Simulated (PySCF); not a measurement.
PySCF input for Mg(Br)(OH) (BrHMgO), SMILES [OH][Mg][Br], CAM-B3LYP/def2-TZVPD. The structure is a stationary point at B3LYP-D3(BJ)/def2-TZVP. The values are those of a single conformer.

```python
import numpy as np
from pyscf import gto, scf, dft, lo
from pyscf.data import radii
from pyscf.prop.polarizability import rks as pol

mol = gto.M(
    atom='''
    Mg    0.01256047    1.15994495    0.00000000
    Br   -0.00057718   -1.17368643    0.00000000
    O    -0.04107025    2.91562058    0.00000000
    H     0.19803755    3.83472088    0.00000000
    ''',
    basis='def2-TZVPD',
    charge=0,
    spin=0,
    symmetry=True,
    max_memory=1600,
    verbose=4,
)
mf = dft.RKS(mol, xc='cam-b3lyp').density_fit(auxbasis='def2-universal-jkfit')
mf.grids.level = 3
mf.conv_tol = 1e-10
mf.max_cycle = 100
mf.kernel()
mf.analyze()

# [left out here: the lines that compute and print the populations, bond orders and multipoles]
```

Log of the run:

```
PySCF version 2.14.0

[INPUT] verbose = 4
[INPUT] num. atoms = 4
[INPUT] num. electrons = 56
[INPUT] charge = 0
[INPUT] spin (= nelec alpha-beta = 2S) = 0
[INPUT] symmetry True subgroup None
[INPUT] Mole.unit = angstrom
[INPUT] Symbol           X                Y                Z      unit          X                Y                Z       unit  Magmom
[INPUT]  1 Mg     0.012560470000   1.159944950000   0.000000000000 AA    0.023735848296   2.191978275072   0.000000000000 Bohr   0.0
[INPUT]  2 Br    -0.000577180000  -1.173686430000   0.000000000000 AA   -0.001090712125  -2.217945908819   0.000000000000 Bohr   0.0
[INPUT]  3 O     -0.041070250000   2.915620580000   0.000000000000 AA   -0.077611524367   5.509724379346   0.000000000000 Bohr   0.0
[INPUT]  4 H      0.198037550000   3.834720880000   0.000000000000 AA    0.374236731880   7.246572227351   0.000000000000 Bohr   0.0

nuclear repulsion = 170.912868354522
point group symmetry = Cs
symmetry origin: [-3.71196203e-09 -4.38686421e-09  0.00000000e+00]
symmetry axis x: [ 1.00000000e+00 -2.42387039e-10  0.00000000e+00]
symmetry axis y: [2.42387039e-10 1.00000000e+00 0.00000000e+00]
symmetry axis z: [0. 0. 1.]
num. orbitals of irrep A' = 96
num. orbitals of irrep A" = 45
number of shells = 51
number of NR pGTOs = 234
number of NR cGTOs = 141
basis = def2-TZVPD
ecp = {}


[settings echo left out]
init E= -2849.25052354686
HOMO (A") = -0.3775663727234  LUMO (A') = -0.116333238106357  gap/eV = 7.10852
cycle= 1 E= -2850.16415737552  delta_E= -0.914  |g|= 0.929  |ddm|= 1.86
HOMO (A") = -0.161335874538814  LUMO (A') = -0.0216767122448545  gap/eV = 3.80032
cycle= 2 E= -2849.91115553011  delta_E= 0.253  |g|= 1.48  |ddm|= 1.19
HOMO (A") = -0.340002076159509  LUMO (A') = -0.03578015864543  gap/eV = 8.27830
cycle= 3 E= -2850.3208704467  delta_E= -0.41  |g|= 0.102  |ddm|= 0.711
HOMO (A") = -0.354807391592763  LUMO (A') = -0.0309198402187292  gap/eV = 8.81343
cycle= 4 E= -2850.32286347036  delta_E= -0.00199  |g|= 0.0213  |ddm|= 0.089
HOMO (A") = -0.351065103028795  LUMO (A') = -0.0313203870496821  gap/eV = 8.70070
cycle= 5 E= -2850.32298432014  delta_E= -0.000121  |g|= 0.00843  |ddm|= 0.0237
HOMO (A") = -0.35172576897611  LUMO (A') = -0.030933684578109  gap/eV = 8.72920
cycle= 6 E= -2850.32299890228  delta_E= -1.46e-05  |g|= 0.00235  |ddm|= 0.00893
HOMO (A") = -0.351341627708202  LUMO (A') = -0.0309652106220852  gap/eV = 8.71789
cycle= 7 E= -2850.32300079758  delta_E= -1.9e-06  |g|= 0.000537  |ddm|= 0.00317
HOMO (A") = -0.351441700218467  LUMO (A') = -0.0310141337591361  gap/eV = 8.71928
cycle= 8 E= -2850.3230009056  delta_E= -1.08e-07  |g|= 0.000152  |ddm|= 0.000777
HOMO (A") = -0.351418853114938  LUMO (A') = -0.0310083541179011  gap/eV = 8.71881
cycle= 9 E= -2850.32300091731  delta_E= -1.17e-08  |g|= 1.91e-05  |ddm|= 0.000278
HOMO (A") = -0.351421893502548  LUMO (A') = -0.0310098481082477  gap/eV = 8.71886
cycle= 10 E= -2850.32300091755  delta_E= -2.41e-10  |g|= 5.24e-06  |ddm|= 4.6e-05
HOMO (A") = -0.35142141574942  LUMO (A') = -0.0310097615881162  gap/eV = 8.71885
cycle= 11 E= -2850.32300091757  delta_E= -1.77e-11  |g|= 1.27e-06  |ddm|= 7.78e-06
HOMO (A") = -0.351421445679447  LUMO (A') = -0.0310098061708359  gap/eV = 8.71884
Extra cycle  E= -2850.32300091757  delta_E= -4.55e-12  |g|= 6.49e-07  |ddm|= 2.46e-06
converged SCF energy = -2850.32300091757
**** SCF Summaries ****
Total Energy =                       -2850.323000917570425
Nuclear Repulsion Energy =             170.912868354522260
One-electron Energy =                -4308.434677331044441
Two-electron Energy =                 1287.198808058951954
Two-electron Coulomb Energy =         1404.200737926119928
DFT Exchange-Correlation Energy =     -117.001929867168016
HOMO-LUMO gap [eV] =                     8.718844807969907
Wave-function symmetry = A'
occupancy for each irrep:     A'   A"
                              21    7
**** MO energy ****
MO #1 (A' #1), energy= -482.895366122975 occ= 2
MO #2 (A' #2), energy= -62.5375947547868 occ= 2
MO #3 (A' #3), energy= -56.3539256118933 occ= 2
MO #4 (A' #4), energy= -56.3529013212165 occ= 2
MO #5 (A" #1), energy= -56.3528997525951 occ= 2
MO #6 (A' #5), energy= -46.9324913421216 occ= 2
MO #7 (A' #6), energy= -19.1574884076812 occ= 2
MO #8 (A' #7), energy= -8.73899166104636 occ= 2
MO #9 (A' #8), energy= -6.56511294134311 occ= 2
MO #10 (A' #9), energy= -6.56170843228005 occ= 2
MO #11 (A" #2), energy= -6.56170448707472 occ= 2
MO #12 (A' #10), energy= -3.21859743929035 occ= 2
MO #13 (A' #11), energy= -2.68254358508267 occ= 2
MO #14 (A' #12), energy= -2.68143452594055 occ= 2
MO #15 (A" #3), energy= -2.68143156833227 occ= 2
MO #16 (A" #4), energy= -2.67868177761838 occ= 2
MO #17 (A' #13), energy= -2.67867242193654 occ= 2
MO #18 (A' #14), energy= -1.96375438212768 occ= 2
MO #19 (A" #5), energy= -1.96365751712354 occ= 2
MO #20 (A' #15), energy= -1.95882536019473 occ= 2
MO #21 (A' #16), energy= -1.01376043655183 occ= 2
MO #22 (A' #17), energy= -0.82246316102907 occ= 2
[...]
MO #102 (A" #33), energy= 1.82773243679373 occ= 0
MO #103 (A' #70), energy= 1.82937922527011 occ= 0
MO #104 (A' #71), energy= 1.90149997593575 occ= 0
MO #105 (A' #72), energy= 1.93983216939008 occ= 0
MO #106 (A" #34), energy= 1.94328724415469 occ= 0
MO #107 (A' #73), energy= 2.13259083552391 occ= 0
MO #108 (A' #74), energy= 2.21220012042851 occ= 0
MO #109 (A" #35), energy= 2.28262721570416 occ= 0
MO #110 (A' #75), energy= 2.37687822147345 occ= 0
MO #111 (A' #76), energy= 2.81383446947402 occ= 0
MO #112 (A' #77), energy= 2.94959684333285 occ= 0
MO #113 (A" #36), energy= 2.95250780707489 occ= 0
MO #114 (A' #78), energy= 3.16384217167528 occ= 0
MO #115 (A' #79), energy= 3.39013864032163 occ= 0
MO #116 (A' #80), energy= 4.02180175357068 occ= 0
MO #117 (A' #81), energy= 4.20591137295941 occ= 0
MO #118 (A" #37), energy= 4.20591908542816 occ= 0
MO #119 (A" #38), energy= 4.24942604331019 occ= 0
MO #120 (A' #82), energy= 4.24991918386927 occ= 0
MO #121 (A' #83), energy= 4.27836017542258 occ= 0
MO #122 (A" #39), energy= 5.21408979596214 occ= 0
MO #123 (A' #84), energy= 5.21552028525247 occ= 0
MO #124 (A" #40), energy= 5.24476614111635 occ= 0
MO #125 (A' #85), energy= 5.24477229043792 occ= 0
MO #126 (A' #86), energy= 5.27985500849737 occ= 0
MO #127 (A" #41), energy= 5.53780336469253 occ= 0
MO #128 (A' #87), energy= 5.56860643069957 occ= 0
MO #129 (A' #88), energy= 6.43763829367531 occ= 0
MO #130 (A" #42), energy= 6.4725715689333 occ= 0
MO #131 (A' #89), energy= 6.47433017662425 occ= 0
MO #132 (A" #43), energy= 6.49765714672949 occ= 0
MO #133 (A' #90), energy= 6.49897802995296 occ= 0
MO #134 (A" #44), energy= 6.54961643797248 occ= 0
MO #135 (A' #91), energy= 6.57570837678692 occ= 0
MO #136 (A" #45), energy= 6.6218045306503 occ= 0
MO #137 (A' #92), energy= 6.66420445454024 occ= 0
MO #138 (A' #93), energy= 6.83777883008545 occ= 0
MO #139 (A' #94), energy= 7.24915496180576 occ= 0
MO #140 (A' #95), energy= 7.71417856498663 occ= 0
MO #141 (A' #96), energy= 43.7642487168449 occ= 0
 ** Mulliken pop on meta-lowdin orthogonal AOs  **
 ** Mulliken pop  **
pop of  0 Mg 1s           1.99998
pop of  0 Mg 2s           1.99962
pop of  0 Mg 3s           0.34068
pop of  0 Mg 4s           0.00420
pop of  0 Mg 5s           0.00017
pop of  0 Mg 2px          1.99979
pop of  0 Mg 2py          1.99986
pop of  0 Mg 2pz          1.99979
pop of  0 Mg 3px          0.01789
pop of  0 Mg 3py          0.00913
pop of  0 Mg 3pz          0.01874
pop of  0 Mg 4px          0.00123
pop of  0 Mg 4py          0.00443
pop of  0 Mg 4pz          0.00129
pop of  0 Mg 5px          0.00186
pop of  0 Mg 5py          0.00298
pop of  0 Mg 5pz          0.00192
pop of  0 Mg 6px          0.00013
pop of  0 Mg 6py          0.00244
pop of  0 Mg 6pz          0.00013
pop of  0 Mg 3dxy         0.00107
pop of  0 Mg 3dyz         0.00112
pop of  0 Mg 3dz^2        0.00023
pop of  0 Mg 3dxz         0.00000
pop of  0 Mg 3dx2-y2      0.00069
pop of  0 Mg 4dxy         0.00980
pop of  0 Mg 4dyz         0.01014
pop of  0 Mg 4dz^2        0.00098
pop of  0 Mg 4dxz         0.00000
pop of  0 Mg 4dx2-y2      0.00298
pop of  0 Mg 5dxy         0.00026
pop of  0 Mg 5dyz         0.00026
pop of  0 Mg 5dz^2        0.00019
pop of  0 Mg 5dxz         0.00000
pop of  0 Mg 5dx2-y2      0.00061
pop of  1 Br 1s           1.99997
pop of  1 Br 2s           1.99927
pop of  1 Br 3s           1.99918
pop of  1 Br 4s           1.95811
pop of  1 Br 5s           0.00276
pop of  1 Br 6s           0.00155
pop of  1 Br 7s           0.00081
pop of  1 Br 2px          1.99998
pop of  1 Br 2py          1.99998
pop of  1 Br 2pz          1.99998
pop of  1 Br 3px          1.99976
pop of  1 Br 3py          1.99972
pop of  1 Br 3pz          1.99976
pop of  1 Br 4px          1.97485
pop of  1 Br 4py          1.78621
pop of  1 Br 4pz          1.97493
pop of  1 Br 5px          0.00389
pop of  1 Br 5py          0.00073
pop of  1 Br 5pz          0.00390
pop of  1 Br 6px          0.00041
pop of  1 Br 6py          0.00134
pop of  1 Br 6pz          0.00042
pop of  1 Br 7px          0.00024
pop of  1 Br 7py          0.00085
pop of  1 Br 7pz          0.00024
pop of  1 Br 3dxy         1.99991
pop of  1 Br 3dyz         1.99991
pop of  1 Br 3dz^2        1.99992
pop of  1 Br 3dxz         1.99993
pop of  1 Br 3dx2-y2      1.99991
pop of  1 Br 4dxy         0.00506
pop of  1 Br 4dyz         0.00505
pop of  1 Br 4dz^2        0.00248
pop of  1 Br 4dxz         0.00006
pop of  1 Br 4dx2-y2      0.00729
pop of  1 Br 5dxy         0.00190
pop of  1 Br 5dyz         0.00191
pop of  1 Br 5dz^2        0.00023
pop of  1 Br 5dxz         0.00001
pop of  1 Br 5dx2-y2      0.00068
pop of  1 Br 6dxy         0.00080
pop of  1 Br 6dyz         0.00083
pop of  1 Br 6dz^2        0.00006
pop of  1 Br 6dxz         0.00000
pop of  1 Br 6dx2-y2      0.00018
pop of  1 Br 7dxy         0.00028
pop of  1 Br 7dyz         0.00030
pop of  1 Br 7dz^2        0.00011
pop of  1 Br 7dxz         0.00000
pop of  1 Br 7dx2-y2      0.00032
pop of  1 Br 4f-3         0.00048
pop of  1 Br 4f-2         0.00000
pop of  1 Br 4f-1         0.00029
pop of  1 Br 4f+0         0.00012
pop of  1 Br 4f+1         0.00002
pop of  1 Br 4f+2         0.00020
pop of  1 Br 4f+3         0.00030
pop of  2 O 1s            1.99995
pop of  2 O 2s            1.69701
pop of  2 O 3s            0.00648
pop of  2 O 4s            0.00078
pop of  2 O 5s            0.00062
pop of  2 O 6s            0.00030
pop of  2 O 2px           1.92417
pop of  2 O 2py           1.53391
pop of  2 O 2pz           1.94864
pop of  2 O 3px           0.01822
pop of  2 O 3py           0.00247
pop of  2 O 3pz           0.01920
pop of  2 O 4px           0.00031
pop of  2 O 4py           0.00257
pop of  2 O 4pz           0.00029
pop of  2 O 5px           0.00100
pop of  2 O 5py           0.00094
pop of  2 O 5pz           0.00102
pop of  2 O 3dxy          0.00104
pop of  2 O 3dyz          0.00020
pop of  2 O 3dz^2         0.00090
pop of  2 O 3dxz          0.00018
pop of  2 O 3dx2-y2       0.00201
pop of  2 O 4dxy          0.00095
pop of  2 O 4dyz          0.00089
pop of  2 O 4dz^2         0.00017
pop of  2 O 4dxz          0.00005
pop of  2 O 4dx2-y2       0.00049
pop of  2 O 5dxy          0.00114
pop of  2 O 5dyz          0.00109
pop of  2 O 5dz^2         0.00027
pop of  2 O 5dxz          0.00001
pop of  2 O 5dx2-y2       0.00078
pop of  2 O 4f-3          0.00042
pop of  2 O 4f-2          0.00001
pop of  2 O 4f-1          0.00034
pop of  2 O 4f+0          0.00012
pop of  2 O 4f+1          0.00004
pop of  2 O 4f+2          0.00016
pop of  2 O 4f+3          0.00042
pop of  3 H 1s            0.62780
pop of  3 H 2s            0.00872
pop of  3 H 3s            0.00616
pop of  3 H 2px           0.00495
pop of  3 H 2py           0.00107
pop of  3 H 2pz           0.00512
pop of  3 H 3px           0.00191
pop of  3 H 3py           0.00068
pop of  3 H 3pz           0.00204
 [note: PySCF takes these on meta-Lowdin orbitals]
 ** Mulliken atomic charges  **
charge of    0Mg =      1.56539
charge of    1Br =     -0.73740
charge of    2O =     -1.16954
charge of    3H =      0.34155
Dipole moment(X, Y, Z, Debye):  0.48303,  1.90098,  0.00000
Mulliken charges [ 0.9923 -0.4565 -0.7684  0.2326] spin [0. 0. 0. 0.]
lowdin charges [ 0.5359 -0.0497 -0.4474 -0.0388] spin [0. 0. 0. 0.]
meta_lowdin charges [ 1.5654 -0.7374 -1.1695  0.3415] spin [0. 0. 0. 0.]
IAO charges [ 1.6434 -0.7721 -1.2426  0.3714] spin [0. 0. 0. 0.]
bond order Mg1-Br2: Mayer 0.891, Wiberg (Lowdin) 1.637
bond order Mg1-O3: Mayer 0.752, Wiberg (Lowdin) 1.229
bond order Br2-O3: Mayer -0.057, Wiberg (Lowdin) 0.124
bond order Mg1-H4: Mayer 0.035, Wiberg (Lowdin) 0.105
bond order O3-H4: Mayer 0.978, Wiberg (Lowdin) 1.453
dipole / D [0.483 1.901 0.   ] traceless quadrupole (Buckingham) / D A [[ 2.2691  2.8787  0.    ]
 [ 2.8787 -4.3271  0.    ]
 [ 0.      0.      2.0581]]
ESP charges [ 0.9984 -0.4413 -0.9821  0.4251]
Isotropic polarizability 47.5005696635
Polarizability anisotropy 14.0243094178
```

Self-consistency was reached.
